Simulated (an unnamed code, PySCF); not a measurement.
Stretching the O8–H9 bond in CH7BO (SMILES BC.O) (multiplicity 1 held, fragments rigid). Energies count from the point at 0.967 Å.
Geometry at that point (charge 0, multiplicity 1):
```json
[
 {"atom": "B", "x (Å)": "0.6723", "y (Å)": "-0.2446", "z (Å)": "-0.2317"},
 {"atom": "H", "x (Å)": "1.3179", "y (Å)": "-0.9794", "z (Å)": "0.4684"},
 {"atom": "H", "x (Å)": "1.3260", "y (Å)": "0.5245", "z (Å)": "-0.8949"},
 {"atom": "C", "x (Å)": "-0.6425", "y (Å)": "-0.8307", "z (Å)": "-0.9008"},
 {"atom": "H", "x (Å)": "-1.2709", "y (Å)": "-0.0731", "z (Å)": "-1.3842"},
 {"atom": "H", "x (Å)": "-1.2691", "y (Å)": "-1.3956", "z (Å)": "-0.2049"},
 {"atom": "H", "x (Å)": "-0.3490", "y (Å)": "-1.5258", "z (Å)": "-1.6952"},
 {"atom": "O", "x (Å)": "0.0480", "y (Å)": "0.8538", "z (Å)": "1.0272"},
 {"atom": "H", "x (Å)": "-0.4528", "y (Å)": "1.5601", "z (Å)": "0.5970"},
 {"atom": "H", "x (Å)": "0.8072", "y (Å)": "1.2659", "z (Å)": "1.4600"}
]
```

Restricted levels (R-, RO-) in cc, def2 and unpolarised 6-31G sets keep to the state of the molecule at rest. Active spaces are followed from a long bond inwards. Left out are points that failed, MP2 points in a non-variational dive below the minimum, coupled-cluster points behind a sign of a changed root (a jump of the amplitudes, or a one-step jump against full CI or MRCI), small-basis points behind a change of solution, and semi-empirical points at long bonds. Levels need not reach the same state.

Frozen-core correlation. Rows in 6-31G* carry no dispersion term and start afresh at each structure (6-31G* with six Cartesian d functions).

Run with the unnamed code; PySCF for 6-31G* rows. Values without a source in brackets are computed.

Energies in eV.

| R (Å) | R-PBE/cc-pVTZ | R-BP86/6-31G* | R-r2SCAN/cc-pVTZ | R-B3LYP/cc-pVTZ | CASSCF(4,3)/cc-pVTZ |
|---|---|---|---|---|---|
| 0.773 | 1.58 | 1.70 | 1.50 | 1.50 | 1.48 |
| 0.870 | 0.33 | 0.37 | 0.29 | 0.29 | 0.27 |
| 0.967 | 0.00 | 0.00 | 0.00 | 0.00 | 0.00 |
| 1.064 | 0.16 | 0.13 | 0.20 | 0.20 | 0.20 |
| 1.160 | 0.56 | 0.50 | 0.63 | 0.63 | 0.64 |
| 1.305 | 1.33 | 1.23 | 1.46 | 1.46 | 1.45 |
| 1.450 | 2.12 | 1.98 | 2.31 | 2.32 | 2.25 |
| 1.692 | 3.23 | 3.06 | 3.52 | 3.56 | 3.31 |
| 1.934 | 4.04 | 3.86 | 4.41 | 4.50 | 3.97 |
| 2.224 | 4.70 | 4.52 | 5.13 | 5.29 | 4.35 |
| 2.610 | 5.23 | 5.07 | 5.73 | 5.95 | 4.51 |
| 3.094 | 5.59 | left out | 6.12 | 6.41 | 4.54 |

Doubts at one or more of the structures used: a restricted determinant that unrestricted orbitals would lower (R-PBE/cc-pVTZ, R-BP86/6-31G*, R-r2SCAN/cc-pVTZ, R-B3LYP/cc-pVTZ); active orbitals that take no part (CASSCF(4,3)/cc-pVTZ).
